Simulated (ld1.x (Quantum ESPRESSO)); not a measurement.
Building the TM potential for Nd (Z = 60) (LDA (PZ), scalar-relativistic).

ld1.x (Quantum ESPRESSO) 7.5 input, shortened:

```
&input
   title='Nd', zed=60., rel=1, dft='PZ', iswitch=3,
   config='[Xe] 4f4 5d0 6s2 6p0'
 /
 &inputp
   pseudotype=2, tm=.true., lloc=-2, rcloc=2.50,
   nlcc=.false.
 /
4
5S  1  0   2.00   0.00  1.55  1.55  0.0
5P  2  1   6.00   0.00  1.55  1.55  0.0
5D  3  2   0.00   0.00  2.95  2.95  0.0
4F  4  3   4.00   0.00  1.55  1.55  0.0
 &test
   configts(1)='4f4 5s2 5p6 5d0 6s2 6p0'
 /
```

Occupied shells without a wave of their own: 6s. They enter only through the test configuration that unscreens the potential.

All-electron outer shells of the reference configuration (LDA (PZ), scalar-relativistic, ld1.x):

```tsv
shell	level (eV)	outermost node (bohr)	outermost maximum (bohr)
4p	-225.46	0.32	0.59
4d	-116.56	0.29	0.62
5s	-40.57	0.72	1.32
5p	-22.16	0.77	1.50
6s	-3.64	1.77	3.74
5d	-2.06	0.88	2.27
4f	-1.94	–	0.67
6p	-1.28	2.13	5.04
```

Task: Does this generation succeed?

Result: No. ld1.x (Quantum ESPRESSO) 7.5 stopped with "run_pseudo: Errors in PS-KS equation": the pseudo-atom solver did not find the valence states with the expected number of nodes, which is the usual sign of a ghost state. Before that it printed "Warning: n=4, l=3 expected 0 nodes, found 1".

Timing: the run behind this lasted 0.71 s of wall time on one thread (processor not recorded).
